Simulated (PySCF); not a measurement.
Computed magnetic data of one metal complex (SC-NEVPT2 in the d shell, PySCF, with spin-orbit coupling):

```
T / K  χT / cm³ K mol⁻¹  μeff / μB
    2             1.819       3.81
    5             1.832       3.83
   10             1.835       3.83
   20             1.836       3.83
   30             1.837       3.83
   50             1.838       3.83
   75             1.840       3.83
  100             1.841       3.84
  150             1.844       3.84
  200             1.847       3.84
  250             1.851       3.85
  300             1.854       3.85
```

Powder magnetisation at 2 K: 0.79 μB at 0.5 T, 1.46 μB at 1 T, 2.28 μB at 2 T, 2.65 μB at 3 T, 2.89 μB at 5 T, 2.94 μB at 7 T.

Question: Which of these complexes, all computed at model or optimised geometries, gave the data?
A. [Co(SH)4]2- (d7, tetrahedral)
B. [Cr(NH3)6]3+ (d3, octahedral)
C. [Cr(CN)5]2- (d3, square pyramidal)
D. [V(NCH)4]2+ (d3, tetrahedral)

Answer: C. [Cr(CN)5]2- (d3, square pyramidal) has NEVPT2: 2S+1 = 4, 3.85 μB at 300 K, 3.83 μB at 10 K, 2.94 μB at 7 T. The others: [Cr(NH3)6]3+ (d3, octahedral) has NEVPT2: 2S+1 = 4, 3.85 μB at 300 K, 3.83 μB at 10 K, 2.95 μB at 7 T; [Co(SH)4]2- (d7, tetrahedral) has NEVPT2: 2S+1 = 4, 4.66 μB at 300 K, 4.04 μB at 10 K, 2.48 μB at 7 T; [V(NCH)4]2+ (d3, tetrahedral) has NEVPT2: 2S+1 = 4, 3.71 μB at 300 K, 2.07 μB at 10 K, 1.28 μB at 7 T.

The d shell alone is too small an active space for [Cr(CN)5]2- (an active orbital has only 0.69 squared overlap with the free ion's shell): its levels, fitted parameters, g values and moments show what this model gives and aren't sound predictions.

Time and hardware: 4 timed runs behind this (inputs of 9 to 25 atoms) needed 13 to 41 s of wall time each, on one thread of various Arm Neoverse processors. The hosts were shared with other jobs, which can slow a run.
